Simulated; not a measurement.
Task: These are the eigenvalues of the occupied orbitals of an atom or ion with whole-number occupations (eV). Calculated with a radial shooting solver on a logarithmic mesh with Libxc functionals: Dirac Kohn-Sham, BLYP, spin-unpolarised, spherical densities, finite nucleus; Fermi nuclear charge, rms radius of each element as measured or else 0.836 A^(1/3) + 0.57 fm.

1s1/2: -105491.8
2s1/2: -20659.85
2p1/2: -19965.60
2p3/2: -16889.90
3s1/2: -6296.762
3p1/2: -5981.391
3p3/2: -5273.738
3d3/2: -4764.515
3d5/2: -4617.622
4s1/2: -2589.223
4p1/2: -2448.546
4p3/2: -2240.607
4d3/2: -2015.631
4d5/2: -1973.979
4f5/2: -1695.899

Which element is it, and in what charge state? The configuration may be excited. Open shells, if any, fill j = l - 1/2 first.

Result: Z = 88, radium, charge +39: Ra39+ in [Kr] 4d10 4f3. The list shows which subshells hold electrons but not how many an open one holds; the 1s level, -3876.8 hartree, gives Z - s = 88.1 by -(Z - s)^2/2, which with screening and relativity narrows Z to a few neighbours, and the depths of the outer levels then fix element, charge and occupations together.

Cost: the calculation behind this took 0.1 s of wall time on one thread (processor not recorded).
